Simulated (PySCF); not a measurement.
Cu(CNMe)F, C2H3CuFN (singlet state).
Cartesian coordinates in Å at the PBE0-D3(BJ)/def2-SVP level; atoms count from 1:
```
atom  x, y, z in Å
Cu1    0.019   -0.034   -2.713
C2     0.021   -0.024   -0.914
N3     0.018   -0.013    0.252
C4     0.016    0.004    1.658
H5     0.293    1.004    2.021
H6     0.738   -0.731    2.042
H7    -0.986   -0.248    2.034
F8     0.018   -0.043   -4.463
```

The closed-shell ground state was solved at several levels (PySCF, density fitting, gas phase, non-relativistic).

```csv
level,basis functions,total energy (Eh),HOMO (eV),LUMO (eV),gap (eV),dipole (D)
PBE/pcSseg-1 (pcSseg-2 on Cu),156,-1872.6975,-5.55,-1.79,3.76,8.65
PBE/pcJ-1 (pcSseg-1 on Cu),183,-1872.5047,-5.43,-1.73,3.70,8.67
wB97X-D/def2-SVPD,141,-1872.7379,-9.10,0.57,9.67,9.99
PBE0/pcSseg-1 (pcSseg-2 on Cu),156,-1872.6764,-6.93,-0.91,6.02,9.48
```

Estimate the row for B3LYP/pcSseg-1 (pcSseg-2 on Cu), a basis of 156 functions; the other rows only guide the guess.

Total energy -1873.2400 Eh, HOMO -6.73 eV, LUMO -1.14 eV, gap 5.59 eV, dipole 9.35 D.

Over all these levels, which gives the widest orbital gap and which the narrowest?

wB97X-D/def2-SVPD (range-separated hybrid) has the widest, 9.67 eV, and PBE/pcJ-1 (pcSseg-1 on Cu) (GGA) the narrowest, 3.70 eV. Functional and basis both differ between the two, so the spread mixes both effects.

In the pcSseg-1 (pcSseg-2 on Cu) basis, how does the gap go with the fixed share of exact exchange?

PBE (0 %) 3.76 eV; B3LYP (20 %) 5.59 eV; PBE0 (25 %) 6.02 eV. Each rise in the share widens the gap here.

How far do the dipole and the HOMO energy spread over the levels?

The dipole runs from 8.65 to 9.99 D (mean 9.23 D) and the HOMO from -9.10 to -5.43 eV.

wB97X-D is run here without its empirical dispersion term; that term would change no orbital, density or response property at a fixed geometry.

Wall-clock times with 8 atoms in the input: B3LYP/pcSseg-1 Cu:pcSseg-2 NMR shielding, 28 s; PBE0/pcSseg-1 Cu:pcSseg-2 NMR shielding, 45 s; TDDFT wB97X-D/def2-SVPD, 50 s; PBE/pcSseg-1 Cu:pcSseg-2 NMR shielding, 50 s; PBE/pcJ-1 Cu:pcSseg-1 indirect spin-spin coupling, 62 s. They ran on one thread of AMD EPYC. The times give a sense of scale, and aren't a controlled comparison. The hosts were shared with other jobs, which can slow a run.
